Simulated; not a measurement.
Cost and result up the ladder for trans-Zr(THF)2Cl4 (C₈H₁₆Cl₄O₂Zr) (31 atoms). The state is a singlet with charge 0. Geometry: PBE-D4/def2-SVP.

```csv
atom,x (Å),y (Å),z (Å)
C1,-0.8864,-0.2020,2.9354
C2,-0.6153,0.3793,4.3179
C3,-0.4606,1.8794,4.0293
C4,0.3220,1.8833,2.7229
C5,-0.4574,0.0224,-3.3251
C6,-0.5910,-1.3623,-3.9690
C7,0.7342,-2.0929,-3.6098
C8,1.5350,-1.0661,-2.8034
Cl9,-2.1520,-0.3572,-0.3137
Cl10,2.5311,0.8943,0.1768
Cl11,0.7529,-2.0491,0.4038
Cl12,-0.3747,2.5712,-0.6869
O13,-0.1505,0.6841,2.0215
O14,0.5181,-0.1753,-2.2623
Zr15,0.2012,0.2803,-0.1146
H16,-0.5016,-1.2270,2.7701
H17,-1.9545,-0.1606,2.6361
H18,-1.4348,0.1533,5.0273
H19,0.3251,-0.0355,4.7366
H20,-1.4536,2.3529,3.8843
H21,0.0689,2.4287,4.8318
H22,0.1241,2.7452,2.0572
H23,1.4176,1.7732,2.8639
H24,-0.0418,0.7866,-4.0161
H25,-1.3792,0.4074,-2.8533
H26,-1.4575,-1.8974,-3.5359
H27,-0.7535,-1.2785,-5.0609
H28,0.5284,-2.9809,-2.9824
H29,1.2975,-2.4275,-4.5019
H30,2.0964,-1.4802,-1.9472
H31,2.2120,-0.4491,-3.4324
```

The program on 2 threads of AMD EPYC 7R13 on a shared host and a share (18 GiB) of an NVIDIA H100 80GB HBM3. Times are rough, and most runs start from the orbitals of an earlier one. PBE0-D4/def2-TZVP serves as the yardstick here, not as an exact answer. Differences are given only for rows in sets of like size (and for xTB, whose basis is part of the method), since another set adds its own error. Binding counts from free atoms at the same level (C triplet, Cl doublet, O triplet, Zr triplet, H doublet; other spins of the atoms weren't run), without zero-point energy or a counterpoise term.

In the def2 sets Zr takes a core potential; there is no spin–orbit coupling. B3LYP takes the VWN-RPA correlation. Correlated methods freeze 30 core orbitals; core or outer-core shells of Zr are correlated, in sets that lack core-valence functions. The rows differ in basis, and correlated rows in double-zeta sets carry the largest basis error. Single mean-field runs in def2-TZVP are fitted with def2-universal-jkfit. No other spin state of charge 0 was run. Another isomer (singlet) lies 0.11 eV lower at PBE0-D4/def2-TZVP; other spin states weren't run for this one.

Correlated methods converge slowly with the basis, most of all in double-zeta sets.

```csv
level,functions,wall time,binding energy per atom (eV),difference from PBE0-D4/def2-TZVP (eV)
PBE0-D4/def2-SVP,323,5.5 s,4.34,–
PBE0-D4/def2-TZVP,594,6.5 s,4.27,0.00
B3LYP-D4/def2-TZVP,594,7.5 s,4.23,-0.04
MP2/def2-TZVP,594,9.5 s,4.20,-0.07
CCSD(T)/def2-SVP,323,46 s,4.10,–
```
